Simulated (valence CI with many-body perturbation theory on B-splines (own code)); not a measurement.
## Level structure of Md⁸⁸⁺

Calculated by relativistic CI+MBPT: three valence electrons over a frozen Dirac-Fock core [Ne], radial functions for each j: 9 s, 9 p, 8 d, 6 f, 3 g, 1 h, with the one-electron correlation potential Σ1, the two-electron term Σ2, the three-electron term Σ3, Breit, model QED; selected CI, second order for the rest, scaled by the run's own slope (own B-spline code, finite nucleus).

No measured spectrum was set against this ion. As an estimate, large intervals hold to a few tenths of a per cent, small ones and those within an open d or f shell to about a per cent.

Levels 1 to 33 of 33, with energies above the lowest level, (3s^2 3p1/2) J=1/2. "Leading %" is the weight of the configuration and term that name the level; weights of strongly mixed levels are sums over their largest components and can fall short, so below about 35 % the name and the second component can differ from the true leading terms, or belong to a minority configuration. In the jj column 3d3/2^4 stands for four electrons in 3d with j = 3/2. Lifetimes count E1, E2, E3, M1 and M2 decay at the calculated energies, and are blank where another channel may lead or the interval is too uncertain; long ones can be off by a factor of two.

| No. | Configuration | Term | J | E (× 10³ cm⁻¹) | Leading % | Second component | Leading jj | Lifetime |
| --- | --- | --- | --- | --- | --- | --- | --- | --- |
| 1 | 3s2 3p | 2P° | 1/2 | 0.00 | 100 |  | 3s^2 3p1/2 (100 %) |  |
| 2 | 3s 3p2 | 4P | 1/2 | 2306.0 | 47 | 33 % 3s 3p2 2S | 3s 3p1/2^2 (100 %) | 10.6 ps |
| 3 | 3s2 3p | 2P° | 3/2 | 13801 | 99 |  | 3s^2 3p3/2 (99 %) | 22.4 ps |
| 4 | 3s 3p2 | 4P | 3/2 | 15708 | 85 | 11 % 3s 3p2 2D | 3s 3p1/2 3p3/2 (98 %) | 2.74 ps |
| 5 | 3s 3p2 | 2D | 5/2 | 15937 | 65 | 35 % 3s 3p2 4P | 3s 3p1/2 3p3/2 (99 %) | 25.8 ps |
| 6 | 3s 3p2 | 2D | 3/2 | 16111 | 34 | 34 % 3s2 3d 2D | 3s 3p1/2 3p3/2 (66 %) | 147 fs |
| 7 | 3s 3p2 | 2P | 1/2 | 16302 | 68 | 32 % 3s 3p2 4P | 3s 3p1/2 3p3/2 (100 %) | 17.0 fs |
| 8 | 3s2 3d | 2D | 3/2 | 16697 | 64 | 22 % 3s 3p2 2D | 3s^2 3d3/2 (64 %) | 11.8 fs |
| 9 | 3s 3p 3d | 4F° | 3/2 | 18207 | 65 | 17 % 3s 3p 3d 2D° | 3s 3p1/2 3d3/2 (92 %) | 7.58 ps |
| 10 | 3s 3p 3d | 2F° | 5/2 | 18455 | 37 | 37 % 3s 3p 3d 4F° | 3s 3p1/2 3d3/2 (100 %) | 15.0 ps |
| 11 | 3p3 | 2P° | 3/2 | 18467 | 31 | 18 % 3p3 2D° | 3p1/2^2 3p3/2 (63 %) | 238 fs |
| 12 | 3s 3p 3d | 4D° | 1/2 | 18807 | 52 | 42 % 3s 3p 3d 2P° | 3s 3p1/2 3d3/2 (100 %) | 22.6 fs |
| 13 | 3s 3p 3d | 4D° | 3/2 | 18980 | 22 | 20 % 3s 3p 3d 2P° | 3s 3p1/2 3d3/2 (71 %) | 12.1 fs |
| 14 | 3s2 3d | 2D | 5/2 | 19269 | 99 |  | 3s^2 3d5/2 (99 %) | 634 fs |
| 15 | 3p2 3d | 2D | 3/2 | 20979 | 43 | 32 % 3p2 3d 4F | 3p1/2^2 3d3/2 (99 %) | 3.09 ps |
| 16 | 3s 3p 3d | 4P° | 5/2 | 21221 | 38 | 32 % 3s 3p 3d 4D° | 3s 3p1/2 3d5/2 (100 %) | 657 fs |
| 17 | 3s 3p 3d | 2F° | 7/2 | 21414 | 41 | 36 % 3s 3p 3d 4F° | 3s 3p1/2 3d5/2 (100 %) | 753 fs |
| 18 | 3s 3p 3d | 2F° | 5/2 | 21538 | 49 | 24 % 3s 3p 3d 2D° | 3s 3p1/2 3d5/2 (100 %) | 693 fs |
| 19 | 3s 3p 3d | 2P° | 3/2 | 21571 | 39 | 30 % 3s 3p 3d 2D° | 3s 3p1/2 3d5/2 (98 %) | 336 fs |
| 20 | 3p2 3d | 2D | 5/2 | 23952 | 37 | 18 % 3p2 3d 4D | 3p1/2^2 3d5/2 (99 %) | 648 fs |
| 21 | 3s 3p2 | 4P | 5/2 | 29639 | 65 | 35 % 3s 3p2 2D | 3s 3p3/2^2 (100 %) | 70.8 fs |
| 22 | 3s 3p2 | 2S | 1/2 | 30099 | 67 | 21 % 3s 3p2 4P | 3s 3p3/2^2 (99 %) | 23.3 fs |
| 23 | 3s 3p2 | 2P | 3/2 | 30185 | 57 | 32 % 3s 3p2 2D | 3s 3p3/2^2 (100 %) | 11.5 fs |
| 24 | 3p3 | 2D° | 5/2 | 32012 | 43 | 22 % 3s 3p 3d 4D° | 3s 3p3/2 3d3/2 (56 %) | 61.3 fs |
| 25 | 3p3 | 4S° | 3/2 | 32145 | 36 | 29 % 3p3 2D° | 3p1/2 3p3/2^2 (65 %) | 24.7 fs |
| 26 | 3s 3p 3d | 4P° | 1/2 | 32268 | 77 | 10 % 3s 3p 3d 4D° | 3s 3p3/2 3d3/2 (92 %) | 28.6 fs |
| 27 | 3s 3p 3d | 4D° | 3/2 | 32294 | 34 | 19 % 3s 3p 3d 4P° | 3s 3p3/2 3d3/2 (74 %) | 14.4 fs |
| 28 | 3s 3p 3d | 2F° | 7/2 | 32354 | 47 | 42 % 3s 3p 3d 4F° | 3s 3p3/2 3d3/2 (99 %) | 31.1 fs |
| 29 | 3p3 | 2P° | 1/2 | 32374 | 63 | 18 % 3s 3p 3d 2P° | 3p1/2 3p3/2^2 (63 %) | 21.7 fs |
| 30 | 3p3 | 2D° | 5/2 | 32416 | 35 | 23 % 3s 3p 3d 4F° | 3s 3p3/2 3d3/2 (64 %) | 14.7 fs |
| 31 | 3s 3p 3d | 2D° | 3/2 | 32742 | 54 | 16 % 3s 3p 3d 4P° | 3s 3p3/2 3d3/2 (90 %) | 10.2 fs |
| 32 | 3s 3p 3d | 2F° | 5/2 | 32870 | 49 | 20 % 3p3 2D° | 3s 3p3/2 3d3/2 (79 %) | 8.44 fs |
| 33 | 3s 3p 3d | 2P° | 1/2 | 32978 | 50 | 27 % 3p3 2P° | 3s 3p3/2 3d3/2 (72 %) | 7.91 fs |

The ionisation energy to 3s2 1S_0 of the next ion comes out as 14785 eV (NIST: 14800 ± 300 eV (theoretical)). All 33 levels together are meant to be complete up to 34051 × 10³ cm⁻¹.

Cost: the run behind this took 16 s of wall time on one thread of Arm Neoverse V1. The host was shared with other jobs.
